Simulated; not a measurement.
Reactions of C2H6OSe (`COC[SeH]`).

Gas-phase electronic energies from the program, PBE0-D4/def2-TZVP geometries. CBS: MP2 limit from def2 TZ/QZ plus the TZ coupled-cluster correction, frozen cores. This one scheme is used for every species, atoms too. Open shells (•) are unrestricted, without spin–orbit coupling. Spin–orbit coupling would lower the free atoms: a little for C, O; clearly for Se. For Br, Ge, Se outer-core shells are correlated without core-valence functions, so the limit isn't a true one: a few kJ/mol of doubt a bond, and 10 to 20 or more in all where bonds break to atoms. Scalar relativity is left out up to krypton. Each species was taken in one conformer, which may not be the lowest.

| reaction | CCSD(T)/CBS(def2) (eV) |
| --- | --- |
| `COC[SeH]` + `O=[CH][GeH3]` → `O=[CH][GeH2][SeH]` + `COC` | -1.00 |
| `COC[SeH]` + NH₃ → `NC[SeH]` + CH₃OH | ? |
| `COC[SeH]` + CH₃NH₂ → `CNC[SeH]` + CH₃OH | -0.04 |
| `COC[SeH]` → `[CH2]OC`• + `[SeH]`• | ? |
| `COC[SeH]` → `[CH2]` (triplet) + `OC[SeH]` | 4.12 |
| `COC[SeH]` + `[F][GeH2][Br]` → `[CH3][GeH]([F])[Br]` + `OC[SeH]` | -0.92 |
| `COC[SeH]` + `COC=O` → `COCCOC=O` + H₂Se | -0.11 |
| `COC[SeH]` + NH₃ → `COCN` + H₂Se | ? |
| `COC[SeH]` + `[SiH3]CS` → `SC[SiH2][SeH]` + `COC` | -1.00 |
| `COC[SeH]` → 2 C• + 6 H• + O• + Se• | 36.51 |

Task: Fill in the missing values. (Best estimate.)

Result: Computed: `COC[SeH]` + NH₃ → `NC[SeH]` + CH₃OH: +0.15 eV; `COC[SeH]` → `[CH2]OC`• + `[SeH]`•: +2.96 eV; `COC[SeH]` + NH₃ → `COCN` + H₂Se: +0.12 eV.

Largest T1 diagnostic: 0.016, for `[CH2]OC`•.

Wall-clock times of runs on species here (2 to 15 atoms): PBE0-D4/def2-TZVP relaxation (21 runs), 2.4 s to 3.4 min each on 2 to 4 threads, plus one NVIDIA H100 GPU for one of the runs; PBE0-D4/def2-TZVP vibrational analysis (16 runs), 1.9 s to 3.1 min each on 2 to 4 threads. They ran on various AMD EPYC, Arm Neoverse and Intel Xeon processors (where recorded). Some hosts and some GPUs were shared, and the program was a development build.
